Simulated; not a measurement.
Values are calculated unless marked as measured or tabulated.
Bh V, configuration [Rn] 5f14 6d3 (the NIST ground configuration). Code: a radial shooting solver on a logarithmic mesh with Libxc functionals. Model: Dirac Kohn-Sham, revPBE, spin-unpolarised, spherical densities, finite nucleus; open shells fill j = l - 1/2 first; Fermi nuclear charge, rms radius 5.97 fm (estimated from 0.836 A^(1/3) + 0.57 fm).

Normalised radial functions P(r) = r R(r) (large component), r in bohr:

r,6s1/2,6p1/2,6d5/2
0.002467,0.1694,0.0642,0.0001
0.003317,0.1756,0.0822,0.0003
0.004496,0.1690,0.1060,0.0007
0.006044,0.1435,0.1348,0.0017
0.008192,0.0905,0.1694,0.0037
0.01101,0.0095,0.2039,0.0080
0.01493,-0.0971,0.2297,0.0168
0.02007,-0.1992,0.2273,0.0331
0.0272,-0.2517,0.1707,0.0622
0.03686,-0.1881,0.0386,0.1065
0.04956,0.0105,-0.1458,0.1584
0.06716,0.2644,-0.3005,0.1949
0.0903,0.3404,-0.2675,0.1673
0.1224,0.0569,0.0326,0.0324
0.1645,-0.3787,0.3798,-0.1641
0.223,-0.4020,0.3444,-0.2665
0.2998,0.1990,-0.1907,-0.1052
0.4063,0.6786,-0.6221,0.2421
0.5507,0.1712,-0.2275,0.3970
0.7404,-0.8030,0.6474,0.1203
1.003,-1.1922,1.1255,-0.4057
1.349,-0.8294,0.9081,-0.7782
1.828,-0.3196,0.4271,-0.8081
2.458,-0.0690,0.1197,-0.5599
3.331,-0.0067,0.0167,-0.2528
4.479,-0.0003,0.0011,-0.0691
6.07,0.0000,0.0000,-0.0087

6s1/2: eigenvalue -137.52 eV, 5 radial nodes at r = 0.0113, 0.0489, 0.127, 0.276, 0.580 bohr, <r> = 1.05 bohr, 90 % of the charge inside 1.49 bohr. 6p1/2: eigenvalue -106.27 eV, 4 radial nodes at r = 0.0394, 0.119, 0.274, 0.597 bohr, <r> = 1.14 bohr, 90 % of the charge inside 1.63 bohr. 6d5/2 (empty): eigenvalue -40.629 eV, 3 radial nodes at r = 0.129, 0.330, 0.797 bohr, <r> = 1.87 bohr, 90 % of the charge inside 2.74 bohr.

Time and hardware: the run behind this took 0.29 s (wall time) on one thread (processor not recorded).
